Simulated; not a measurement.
`COc1ccc(-c2ccc(C#Cc3ccc(C#Cc4ccc(C#Cc5ccc(C#Cc6ccc(C(F)=C(F)F)cc6)cc5)cc4)cc3)cc2)cc1`. Total charge 0; singlet. Geometry r2SCAN-D4/def2-SVP.

Cartesian coordinates in Å:
```
C -5.676 -16.053 -8.635
O -4.499 -15.326 -8.916
C -4.248 -14.208 -8.195
C -3.069 -13.513 -8.519
C -2.727 -12.356 -7.833
C -3.544 -11.841 -6.803
C -3.177 -10.609 -6.078
C -1.827 -10.269 -5.851
C -1.475 -9.109 -5.172
C -2.469 -8.230 -4.682
C -2.116 -7.044 -3.990
C -1.811 -6.016 -3.395
C -1.457 -4.827 -2.712
C -2.450 -3.995 -2.141
C -2.103 -2.829 -1.474
C -0.747 -2.442 -1.350
C -0.392 -1.249 -0.673
C -0.083 -0.216 -0.089
C 0.277 0.977 0.583
C 1.613 1.448 0.557
C 1.966 2.618 1.213
C 1.000 3.367 1.928
C 1.362 4.561 2.599
C 1.679 5.593 3.180
C 2.047 6.785 3.852
C 3.341 7.336 3.691
C 3.702 8.503 4.348
C 2.786 9.169 5.197
C 3.156 10.359 5.871
C 3.478 11.388 6.454
C 3.851 12.577 7.128
C 2.980 13.195 8.054
C 3.351 14.359 8.713
C 4.606 14.959 8.476
C 4.929 16.178 9.202
F 3.990 16.619 10.063
C 6.039 16.942 9.138
F 6.209 18.029 9.852
F 7.074 16.695 8.362
C 5.481 14.345 7.551
C 5.109 13.181 6.894
C 1.492 8.618 5.359
C 1.130 7.452 4.699
C -0.334 2.895 1.956
C -0.688 1.727 1.297
C 0.246 -3.274 -1.920
C -0.101 -4.441 -2.584
C -3.825 -8.566 -4.904
C -4.164 -9.728 -5.587
C -4.719 -12.549 -6.495
C -5.076 -13.717 -7.172
H -6.581 -15.440 -8.800
H -5.683 -16.431 -7.597
H -5.686 -16.904 -9.328
H -2.443 -13.903 -9.326
H -1.819 -11.818 -8.122
H -1.038 -10.945 -6.192
H -0.423 -8.870 -4.999
H -3.500 -4.283 -2.234
H -2.878 -2.194 -1.038
H 2.366 0.876 0.009
H 2.999 2.973 1.185
H 4.057 6.829 3.038
H 4.704 8.920 4.216
H 2.004 12.743 8.249
H 2.665 14.821 9.426
H 6.459 14.779 7.343
H 5.796 12.716 6.181
H 0.777 9.124 6.013
H 0.128 7.035 4.831
H -1.088 3.466 2.506
H -1.722 1.373 1.324
H 1.296 -2.985 -1.829
H 0.674 -5.077 -3.020
H -4.606 -7.892 -4.543
H -5.220 -9.946 -5.774
H -5.362 -12.198 -5.682
H -5.991 -14.239 -6.887
```

Single mean-field runs in def2-SVP are fitted with def2-universal-jkfit.

Q: Estimate the orbital energies around the gap (eV) with PBE-D4/def2-SVP, r2SCAN-D4/def2-SVP, PBE0-D4/def2-SVP.

A: 
| orbital | PBE-D4/def2-SVP | r2SCAN-D4/def2-SVP | PBE0-D4/def2-SVP |
| --- | --- | --- | --- |
| HOMO−5 | -6.39 | -6.66 | -7.47 |
| HOMO−4 | -6.19 | -6.47 | -7.32 |
| HOMO−3 | -5.79 | -6.05 | -6.84 |
| HOMO−2 | -5.43 | -5.67 | -6.41 |
| HOMO−1 | -5.11 | -5.31 | -5.99 |
| HOMO | -4.85 | -5.03 | -5.66 |
| LUMO | -2.99 | -3.02 | -2.46 |
| LUMO+1 | -2.56 | -2.57 | -1.98 |
| LUMO+2 | -2.06 | -2.03 | -1.39 |
| LUMO+3 | -1.55 | -1.49 | -0.80 |
| LUMO+4 | -1.39 | -1.32 | -0.54 |
| LUMO+5 | -1.35 | -1.25 | -0.47 |

Wall times with 78 atoms in the input: PBE-D4/def2-SVP single point, 12 s; PBE0-D4/def2-SVP single point, 15 s; r2SCAN-D4/def2-SVP single point, 16 s. They ran on one NVIDIA H100 GPU, with 5 threads of AMD EPYC 7R13. Launch command: `dft run in.yaml --threads 5 --pin off --events-out ev --progress --plain --max-ram 66560MiB --backend cuda --devices 0, --max-vram 37GiB`. This isn't a like-for-like benchmark. The hosts and some GPUs were shared, so the times are rough. The program was a development build.
